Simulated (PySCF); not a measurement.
Compounds:
1. `[C@]1(C#C)(F)[SiH2][Si@@H](F)[SiH2]1`, C$_{3}$H$_{6}$F$_{2}$Si$_{3}$
2. SMILES O=C=C(C=O)[SiH2]Cl, C$_{3}$H$_{3}$ClO$_{2}$Si
3. `OC(CO[SiH2]N(C)C)=O`, C$_{4}$H$_{11}$NO$_{3}$Si
4. `C#Cc1oncc1C(=O)O`, C$_{6}$H$_{3}$NO$_{3}$
5. SMILES C=N[Si@@](N)(P)N[SiH3], CH$_{10}$N$_{3}$PSi$_{2}$
6. SMILES C[C@@H](OC=O)O[Si@@H](C)N, C$_{4}$H$_{11}$NO$_{3}$Si

Single conformer, averaged over atoms made equivalent by symmetry, fast rotation or ring inversion, gas phase, relativity neglected. NMR shieldings at PBE0/pcSseg-1/GIAO; coordinates at the GFN2-xTB level; PySCF 2.14.

Chemical shifts δ = σref − σ; $^{1}$H, $^{13}$C against TMS, all at this level. Acid and N–H amide carbonyl carbons lie up to 10 ppm further downfield in solution (hydrogen bonding). Shifts are as computed. Against solution values, carbons near 30 ppm lie about +3 ppm off and those near 130 ppm about +5 ppm. Of 1309 compounds with measured shifts, 239 miss one by over three times the rms of a fit or turn the order of signals round; such compounds aren't used in these exercises. OH and NH positions are gas-phase values without hydrogen bonding to other molecules.

(1) Which show a $^{13}$C signal below 10 ppm?

(2) Which show a $^{1}$H signal below 0.7 ppm from a carbon-bound hydrogen?

(3) Which show a $^{1}$H signal above 9 ppm from a carbon-bound hydrogen?

(4) Which give exactly 4 $^{13}$C signals?

Answers

(1) 6 (3.9: methyl carbon bonded to Si).

(2) 6 (0.13: hydrogen on a methyl carbon bonded to Si).

(3) 2 (10.01: hydrogen on an aldehyde carbonyl carbon).

(4) 6 (δ 167.7, 90.6, 25.5, 3.9).

Run times: 6 timed runs behind this (PBE0/pcSseg-1 NMR shielding; inputs of 10 to 20 atoms) needed 24 to 80 s of wall time each (median 47 s), on one thread of various Arm Neoverse processors. The hosts were shared, so the times are rough.
